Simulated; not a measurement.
Steps of a relaxation of `C=COCCCC` with RKS PBE0-D4/def2-TZVP.

```sh
$ dft run in.yaml --threads 2 --pin off --events-out ev --progress --plain --max-ram 32768MiB --backend cuda --devices 0, --max-vram 18GiB
```

```yaml
crystal:
  periodic: [false, false, false]
  atoms:
    - {symbol: C, position_ang: [-0.235498, -3.216013, -0.383030]}
    - {symbol: C, position_ang: [-1.365530, -2.512560, -0.157586]}
    - {symbol: O, position_ang: [-1.515712, -1.171424, -0.052957]}
    - {symbol: C, position_ang: [-0.346464, -0.368723, -0.188310]}
    - {symbol: C, position_ang: [-0.747921, 1.090166, -0.024269]}
    - {symbol: C, position_ang: [0.405441, 2.078964, -0.240254]}
    - {symbol: C, position_ang: [1.542455, 1.970285, 0.780164]}
    - {symbol: H, position_ang: [0.752112, -2.753763, -0.516773]}
    - {symbol: H, position_ang: [-0.298322, -4.310968, -0.438052]}
    - {symbol: H, position_ang: [-2.341372, -3.010405, -0.029446]}
    - {symbol: H, position_ang: [0.405611, -0.677777, 0.574589]}
    - {symbol: H, position_ang: [0.116677, -0.542055, -1.189856]}
    - {symbol: H, position_ang: [-1.565704, 1.301325, -0.745395]}
    - {symbol: H, position_ang: [-1.184185, 1.226614, 0.989541]}
    - {symbol: H, position_ang: [0.812476, 1.949343, -1.268270]}
    - {symbol: H, position_ang: [-0.010846, 3.108441, -0.214013]}
    - {symbol: H, position_ang: [2.065361, 0.993362, 0.725357]}
    - {symbol: H, position_ang: [2.306344, 2.757039, 0.617180]}
    - {symbol: H, position_ang: [1.163478, 2.083549, 1.817781]}
basis:
  gaussian: {orbitals: def2-TZVP}
hamiltonian: {xc: pbe0, dispersion: d4}
relax: {f_tol: 0.005, max_steps: 150}
```

Positions (Å) and forces (eV/Å) along the path, 6 of 6 steps:

```xyz
19
step=1 energy=-8457.5039 eV
C    -0.235   -3.216   -0.383   -0.448    0.310    0.089
C    -1.366   -2.513   -0.158    0.407   -0.353   -0.084
O    -1.516   -1.171   -0.053    0.346   -0.225   -0.072
C    -0.346   -0.369   -0.188    0.384   -0.163   -0.066
C    -0.748    1.090   -0.024   -0.326   -0.003    0.105
C     0.405    2.079   -0.240   -0.004    0.169   -0.264
C     1.542    1.970    0.780    0.189   -0.056    0.208
H     0.752   -2.754   -0.517   -0.548   -0.224    0.076
H    -0.298   -4.311   -0.438    0.009    0.597    0.034
H    -2.341   -3.010   -0.029    0.553    0.264   -0.073
H     0.406   -0.678    0.575   -0.426    0.148   -0.350
H     0.117   -0.542   -1.190   -0.286    0.079    0.477
H    -1.566    1.301   -0.745    0.408   -0.079    0.323
H    -1.184    1.227    0.990    0.234   -0.057   -0.470
H     0.812    1.949   -1.268   -0.182    0.038    0.498
H    -0.011    3.108   -0.214    0.191   -0.497    0.014
H     2.065    0.993    0.725   -0.272    0.465    0.005
H     2.306    2.757    0.617   -0.386   -0.365    0.055
H     1.163    2.084    1.818    0.157   -0.050   -0.504
19
step=2 energy=-8457.5833 eV
C    -0.231   -3.178   -0.380   -0.057    0.044    0.012
C    -1.352   -2.493   -0.154    0.018   -0.035   -0.008
O    -1.508   -1.160   -0.049    0.141   -0.111   -0.027
C    -0.341   -0.366   -0.186    0.021   -0.028   -0.006
C    -0.746    1.083   -0.022   -0.047    0.003   -0.002
C     0.404    2.060   -0.245   -0.023    0.065   -0.057
C     1.529    1.946    0.776    0.076   -0.003    0.056
H     0.741   -2.712   -0.513   -0.143   -0.072    0.020
H    -0.286   -4.261   -0.437    0.011    0.160    0.008
H    -2.312   -2.992   -0.028    0.148    0.066   -0.019
H     0.398   -0.673    0.572   -0.130    0.053   -0.114
H     0.109   -0.540   -1.180   -0.082    0.035    0.153
H    -1.555    1.294   -0.736    0.117   -0.041    0.099
H    -1.171    1.221    0.983    0.076   -0.020   -0.145
H     0.809    1.924   -1.260   -0.060    0.010    0.152
H    -0.004    3.081   -0.219    0.067   -0.141   -0.002
H     2.040    0.977    0.721   -0.076    0.138    0.003
H     2.287    2.723    0.614   -0.102   -0.108    0.024
H     1.148    2.062    1.799    0.044   -0.016   -0.148
19
step=3 energy=-8457.5897 eV
C    -0.228   -3.169   -0.380    0.004    0.001   -0.001
C    -1.349   -2.491   -0.154   -0.014    0.033    0.011
O    -1.509   -1.161   -0.048    0.021    0.007   -0.004
C    -0.347   -0.365   -0.185   -0.010   -0.006   -0.001
C    -0.745    1.082   -0.023   -0.009   -0.005    0.011
C     0.404    2.056   -0.245    0.004   -0.015   -0.010
C     1.528    1.941    0.774   -0.007   -0.006    0.003
H     0.738   -2.701   -0.512    0.010    0.001   -0.003
H    -0.278   -4.247   -0.436    0.003   -0.010   -0.002
H    -2.302   -2.993   -0.026   -0.005   -0.007   -0.002
H     0.388   -0.670    0.569    0.010   -0.004    0.009
H     0.100   -0.537   -1.174    0.005   -0.003   -0.012
H    -1.550    1.293   -0.733   -0.007    0.011   -0.006
H    -1.165    1.222    0.978   -0.009    0.006    0.012
H     0.808    1.917   -1.254    0.006    0.000   -0.012
H     0.003    3.073   -0.221   -0.007    0.002    0.000
H     2.034    0.975    0.720    0.004   -0.010   -0.001
H     2.284    2.713    0.615    0.002    0.005   -0.003
H     1.146    2.056    1.792   -0.003    0.001    0.010
19
step=4 energy=-8457.5898 eV
C    -0.226   -3.166   -0.380    0.000    0.001   -0.001
C    -1.348   -2.489   -0.152   -0.009    0.011   -0.005
O    -1.508   -1.159   -0.047    0.010   -0.007    0.001
C    -0.347   -0.364   -0.185   -0.018   -0.002    0.004
C    -0.747    1.083   -0.023    0.004   -0.005   -0.004
C     0.404    2.054   -0.246   -0.002    0.002    0.003
C     1.526    1.937    0.774    0.002    0.001   -0.001
H     0.739   -2.697   -0.514    0.003   -0.001    0.001
H    -0.274   -4.244   -0.436    0.002   -0.002    0.000
H    -2.300   -2.992   -0.025    0.001   -0.005    0.004
H     0.389   -0.667    0.569    0.002    0.001    0.001
H     0.099   -0.535   -1.174    0.002    0.002   -0.003
H    -1.552    1.295   -0.733   -0.002    0.001   -0.001
H    -1.167    1.224    0.979    0.000    0.002    0.001
H     0.808    1.913   -1.255    0.000   -0.002   -0.001
H     0.004    3.072   -0.223    0.002    0.004   -0.001
H     2.031    0.970    0.721    0.001   -0.001    0.000
H     2.284    2.707    0.615    0.002    0.001    0.000
H     1.144    2.054    1.792   -0.001    0.000    0.001
19
step=5 energy=-8457.5898 eV
C    -0.225   -3.165   -0.380   -0.001    0.001    0.001
C    -1.347   -2.488   -0.153   -0.001    0.001    0.007
O    -1.509   -1.160   -0.047    0.003   -0.001   -0.001
C    -0.348   -0.363   -0.185   -0.007   -0.002    0.001
C    -0.748    1.084   -0.023    0.001   -0.002   -0.002
C     0.405    2.054   -0.246   -0.001    0.002    0.001
C     1.526    1.936    0.775    0.002    0.001    0.000
H     0.740   -2.696   -0.514   -0.001   -0.001   -0.002
H    -0.272   -4.243   -0.436    0.001    0.001   -0.001
H    -2.299   -2.993   -0.023    0.001   -0.002   -0.003
H     0.388   -0.667    0.568    0.000    0.001   -0.001
H     0.097   -0.535   -1.175    0.000    0.001    0.001
H    -1.553    1.296   -0.733    0.001    0.000    0.001
H    -1.168    1.225    0.979    0.001    0.000   -0.001
H     0.809    1.911   -1.255    0.000   -0.001    0.001
H     0.005    3.072   -0.224    0.002    0.000   -0.001
H     2.030    0.968    0.722    0.000    0.001    0.000
H     2.284    2.706    0.615    0.000   -0.001    0.001
H     1.143    2.053    1.793    0.000    0.000   -0.001
19
step=6 energy=-8457.5898 eV
C    -0.224   -3.164   -0.381   -0.001    0.001    0.000
C    -1.347   -2.489   -0.152    0.001   -0.003    0.000
O    -1.509   -1.160   -0.046   -0.001    0.003    0.001
C    -0.350   -0.363   -0.185    0.002   -0.001   -0.001
C    -0.749    1.084   -0.023   -0.002    0.000    0.000
C     0.405    2.053   -0.246    0.001    0.001   -0.001
C     1.526    1.936    0.775    0.000    0.000    0.001
H     0.740   -2.694   -0.515   -0.001   -0.001    0.000
H    -0.271   -4.243   -0.437    0.000    0.001    0.000
H    -2.299   -2.994   -0.022    0.001    0.000    0.000
H     0.388   -0.666    0.568    0.000    0.001   -0.001
H     0.096   -0.534   -1.175   -0.001    0.000    0.001
H    -1.553    1.297   -0.734    0.001    0.000    0.000
H    -1.168    1.226    0.979    0.000    0.000   -0.001
H     0.809    1.910   -1.255    0.000    0.000    0.001
H     0.007    3.072   -0.225    0.000   -0.001    0.000
H     2.030    0.968    0.723    0.000    0.001    0.000
H     2.285    2.705    0.616   -0.001   -0.001    0.000
H     1.143    2.053    1.793    0.000    0.000   -0.001
```

It took 18 s on 2 threads of an AMD EPYC 7R13 on a shared host and a share of an NVIDIA H100 80 GB, with 0.91 GiB of host memory at the peak.
